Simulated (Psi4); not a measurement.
Intended: Br₄Sn (SMILES [Br][Sn]([Br])([Br])[Br]), singlet, at a GFN2-xTB geometry (such geometries of metal compounds can be far from the true shape) (all electrons, no relativity), R2SCAN/STO-3G (Psi4).

Input for Psi4:
```
memory 2 GB

molecule mol {
0 1
Br   -0.91186099    2.25519566   -0.77092607
Sn   -0.00000000    0.00000000    0.00000000
Br   -1.75646102   -1.80817005   -0.39634669
Br    0.55773232    0.11338300    2.48752968
Br    2.11058968   -0.56040861   -1.32025692
Br    2.11058968   -0.56040861   -1.32025692
}

set {
  basis sto-3g
  reference rks
  scf_type pk
}

energy('r2scan')
print_variables()
```

It wrote (shortened):

```
Traceback (most recent call last):
  File "psi4", line 375, in <module>
  File "<string>", line 15, in <module>
  File "site-packages/psi4/driver/molutil.py", line 285, in geometry
  File "site-packages/qcelemental/molparse/from_string.py", line 277, in from_string
  File "site-packages/qcelemental/molparse/from_arrays.py", line 97, in from_input_arrays
  File "site-packages/qcelemental/molparse/from_arrays.py", line 352, in from_arrays
  File "site-packages/qcelemental/molparse/from_arrays.py", line 612, in validate_and_fill_geometry

qcelemental.exceptions.ValidationError: Following atoms are too close: [(4, np.int64(5), np.float64(0.0))]

Printing out the relevant lines from the Psithon --> Python processed input file:
    from psi4.driver.wrapper_database import database, db, DB_RGT, DB_RXN
    from psi4.driver.wrapper_autofrag import auto_fragments
    psi4_io = core.IOManager.shared_object()
    core.set_memory_bytes(2000000000)

--> mol = geometry("""
    0 1
    Br   -0.91186099    2.25519566   -0.77092607
    Sn   -0.00000000    0.00000000    0.00000000
    Br   -1.75646102   -1.80817005   -0.39634669
    Br    0.55773232    0.11338300    2.48752968

!---------------------------------------------------------------------!
!                                                                     !
!  Following atoms are too close: [(4, np.int64(5), np.float64(0.0))] !
!                                                                     !
!---------------------------------------------------------------------!
```

**Question.** Find the mistake and give the fix.

**Answer.** The line of atom 5 was pasted twice. The program stops before any SCF cycle: `qcelemental.exceptions.ValidationError: Following atoms are too close: [(4, np.int64(5), np.float64(0.0))]`. Mend: delete the second copy.
```diff
 0 1
-Br   -0.91186099    2.25519566   -0.77092607
-Sn   -0.00000000    0.00000000    0.00000000
-Br   -1.75646102   -1.80817005   -0.39634669
-Br    0.55773232    0.11338300    2.48752968
-Br    2.11058968   -0.56040861   -1.32025692
-Br    2.11058968   -0.56040861   -1.32025692
+Br   -0.911861    2.255196   -0.770926
+Sn   -0.000000    0.000000    0.000000
+Br   -1.756461   -1.808170   -0.396347
+Br    0.557732    0.113383    2.487530
+Br    2.110590   -0.560409   -1.320257
 }
```
The mended run converges to -16150.12616 Eh.
